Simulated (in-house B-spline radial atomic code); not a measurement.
## Binding energies in Am⁷⁺

NIST's tabulated ground configuration is [Xe] 4f14 5d10 5f3 6s2 6p5; each binding energy is the energy of the ion with one electron taken from that subshell, relaxed, less that of the parent. All numbers are computed (Dirac-Hartree-Fock, average of configuration; Fermi nucleus of rms radius 5.9048 fm) with a B-spline radial code for spherical atoms, not measured. Energies include first-order Breit, QED and recoil terms.

```
subshell  X-ray name  binding energy (eV)   -ε (eV)  relaxation (eV)
      1s           K               125079  126008.2            104.7
      2s          L1              23923.6   24101.3             61.4
      3s          M1               6251.9    6310.5             33.6
   3d3/2          M4               4210.8    4255.3             35.4
   3d5/2          M5               4006.1    4046.6             34.2
      4s          N1                 1739    1759.6             14.4
   4d3/2          N4                998.8    1013.4             13.1
   4d5/2          N5                948.2     961.5             12.6
      5s          O1                481.6     487.8              4.8
   5d3/2          O4                  228     231.3              3.2
   5d5/2          O5                217.5     220.5              3.0
      6s          P1                148.2     149.3              0.7
      6p           -                112.6     113.2              0.5
      5f           -                100.9     102.4              1.7
```

Relaxation = -ε minus the binding energy without Breit, QED and recoil terms.

(1) What does it cost to remove both a 1s and a 3d5/2 electron?

(2) What does it cost to remove both a 5f and a 6s electron?

(3) What does it cost to remove two 1s electrons?

Answers

(1) 129230 eV, which is 145.3 eV more than the two single binding energies together.

(2) 267 eV, which is 17.86 eV more than the two single binding energies together.

(3) 252320 eV, which is 2161 eV more than the two single binding energies together.

Timing: 38 timed runs behind this took 1.6 to 2.4 s of wall time each (median 1.7 s), on one thread (processor not recorded).
